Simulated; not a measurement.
Results of a calculation; reference values are marked as such.
Fr, configuration [Rn] 7d1 (not the ground configuration). Code: a radial shooting solver on a logarithmic mesh with Libxc functionals. Model: Dirac Kohn-Sham, PBEsol, spin-unpolarised, spherical densities, point nucleus; open shells are shared between the two j in proportion to 2j + 1.

Unscreened Slater integrals over Kohn-Sham orbitals (cm^-1). Large and small components are both included.

| integral | value |
|---|---|
| F0(7d5/2,7d5/2) | 13489 |
| F2(7d5/2,7d5/2) | 7467.5 |
| F4(7d5/2,7d5/2) | 5189.3 |
| F0(7d5/2,7d3/2) | 13545 |
| F2(7d5/2,7d3/2) | 7557.2 |
| G2(7d5/2,7d3/2) | 7544.9 |
| G4(7d5/2,7d3/2) | 5243.1 |
| F0(7d5/2,6p3/2) | 18575 |
| F2(7d5/2,6p3/2) | 2573.9 |
| G1(7d5/2,6p3/2) | 2217.0 |
| G3(7d5/2,6p3/2) | 1395.9 |
| F0(7d5/2,6p1/2) | 18696 |
| G3(7d5/2,6p1/2) | 1100.7 |
| F0(7d3/2,7d3/2) | 13608 |
| F2(7d3/2,7d3/2) | 7662.7 |
| F0(7d3/2,6p3/2) | 18308 |
| F2(7d3/2,6p3/2) | 2304.6 |
| G1(7d3/2,6p3/2) | 1955.3 |
| G3(7d3/2,6p3/2) | 1232.3 |
| F0(7d3/2,6p1/2) | 18419 |
| G1(7d3/2,6p1/2) | 1577.6 |
| F0(6p3/2,6p3/2) | 85168 |
| F2(6p3/2,6p3/2) | 46220 |
| F0(6p3/2,6p1/2) | 90261 |
| G2(6p3/2,6p1/2) | 46898 |
| F0(6p1/2,6p1/2) | 96770 |

The run behind this took 0.2 s of wall time on one thread (processor not recorded).
